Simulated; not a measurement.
Values are calculated unless marked as measured or tabulated.
All-electron atom: the thorium ion Th4+ in [Rn] (the NIST ground configuration). Code: a radial shooting solver on a logarithmic mesh with Libxc functionals. Model: Dirac Kohn-Sham, PBE, spin-unpolarised, spherical densities, point nucleus.

Unscreened Slater integrals over Kohn-Sham orbitals (hartree). Large and small components are both included.

F0(6p3/2,6p3/2): 0.48216
F2(6p3/2,6p3/2): 0.26608
F0(6p3/2,6p1/2): 0.50599
G2(6p3/2,6p1/2): 0.26594
F0(6p3/2,6s1/2): 0.52552
G1(6p3/2,6s1/2): 0.31869
F0(6p3/2,5d5/2): 0.58440
F2(6p3/2,5d5/2): 0.19836
G1(6p3/2,5d5/2): 0.059081
G3(6p3/2,5d5/2): 0.056972
F0(6p1/2,6p1/2): 0.53586
F0(6p1/2,6s1/2): 0.56093
G1(6p1/2,6s1/2): 0.38632
F0(6p1/2,5d5/2): 0.63896
G3(6p1/2,5d5/2): 0.084717
F0(6s1/2,6s1/2): 0.59131
F0(6s1/2,5d5/2): 0.69117
G2(6s1/2,5d5/2): 0.12949
F0(5d5/2,5d5/2): 0.95573
F2(5d5/2,5d5/2): 0.50708
F4(5d5/2,5d5/2): 0.34491

Timing: the calculation behind this needed 0.17 s of wall time on one thread (processor not recorded).
